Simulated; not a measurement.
Ligand exchange: C3H10AlN + GaH2(OH) → C3H9AlO + GaH2(NH2)

Species: C3H10AlN `C[CH](C)[AlH][NH2]`, singlet; GaH2(OH), singlet; C3H9AlO `C[CH](C)[AlH][OH]`, singlet; GaH2(NH2), singlet. The partners trade NH2 for OH: Al–NH2 and Ga–OH bonds give way to Al–OH and Ga–NH2.

Shapes, held fixed at every level: PBE0-D4/def2-TZVP. Flexible molecules stand in one conformer, not always the lowest. Programs: an electronic-structure code. The zero-point and thermal change to 298 K, harmonic and unscaled (PBE0-D4/def2-TZVP), is -0.1 kJ/mol.

```tsv
level	kind	ΔH(298 K) (kJ/mol)	less CCSD(T)/def2-TZVPP
HF/def2-SVP	Hartree–Fock	-29.0	-0.7
HF/def2-TZVPP	Hartree–Fock	-29.2	-0.9
SPW92/def2-TZVPP	LDA	-30.1	-1.8
BHLYP-D4/def2-TZVPP	global hybrid	-29.4	-1.1
r2SCAN0-D4/def2-TZVPP	global hybrid	-28.8	-0.5
MP2/def2-TZVPP	perturbation theory	-29.1	-0.8
CCSD(T)/def2-TZVPP	coupled cluster or CI	-28.3	0.0
```

The highest level, CCSD(T)/def2-TZVPP, gives ΔH(298 K) = -28.3 kJ/mol; the levels span -30.1 to -28.3. The column of differences is taken from that level and isn't an error. No measured value is set beside it here. Relativity is left out for Ga unless named. Correlated rows may include outer-core shells of Ga, which these sets cover unevenly.

Cost: 24 timed runs behind this (inputs of 5 to 15 atoms) needed 0.25 s to 3.3 min of wall time each (median 5.2 s), on 2 to 4 threads of various AMD EPYC processors (where recorded), plus one NVIDIA H100 GPU for 5 of the runs. Some hosts and some GPUs were shared with other jobs. The program was a development build.
